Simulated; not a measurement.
Reactions of `[GaH2][O][SbH2]`.

Isolated molecules relaxed with PBE0-D4/def2-TZVP; ΔE leaves out vibrations. CCSD(T)/CBS adds triple-zeta CCSD(T) − MP2 to the extrapolated MP2 energy (def2 sets, frozen cores). This one scheme is used for every species. Functionals use def2-TZVPP. No spin–orbit coupling; open shells (•) take unrestricted orbitals. def2 core potentials past Kr. For Ga, Sb outer-core shells are correlated without core-valence functions, which leaves a few kJ/mol of doubt a bond. Scalar relativity is left out up to krypton.

```tsv
reaction	ωB97M-V (kJ/mol)	r2SCAN-D4 (kJ/mol)	PBE-D4 (kJ/mol)
`[GaH2][O][SbH2]` + `C[SiH2]Cl` → `C[SiH](Cl)[SbH2]` + `[OH][GaH2]`	-32	-35	-44
`[GaH2][O][SbH2]` + `N[SiH3]` → `[SiH3][NH][SbH2]` + `[OH][GaH2]`	12	14	12
`[GaH2][O][SbH2]` → `[O][GaH2]`• + `[SbH2]`•	321	306	322
`[GaH2][O][SbH2]` + HCl → `[Cl][SbH2]` + `[OH][GaH2]`	-61	-61	-62
`[GaH2][O][SbH2]` + NH₃ → `[NH2][GaH2]` + `[OH][SbH2]`	25	25	23
```

**Question.** Give the CCSD(T)/CBS values in the same order. (An estimate is asked.)

**Answer.** The program gave: -33, 12, 344, -56, 25 kJ/mol.

Largest T1 diagnostic: 0.019, for `[O][GaH2]`•.

Wall times of runs on species here (2 to 10 atoms): PBE0-D4/def2-TZVPP single point (13 runs), 0.2 to 4.4 s each; PBE0-D4/def2-TZVP vibrational analysis (13 runs), 1.5 s to 3.2 min each. They ran on 2 to 4 threads of various AMD EPYC, Arm Neoverse and Intel Xeon processors (where recorded). Some hosts were shared with other jobs. The program was a development build.
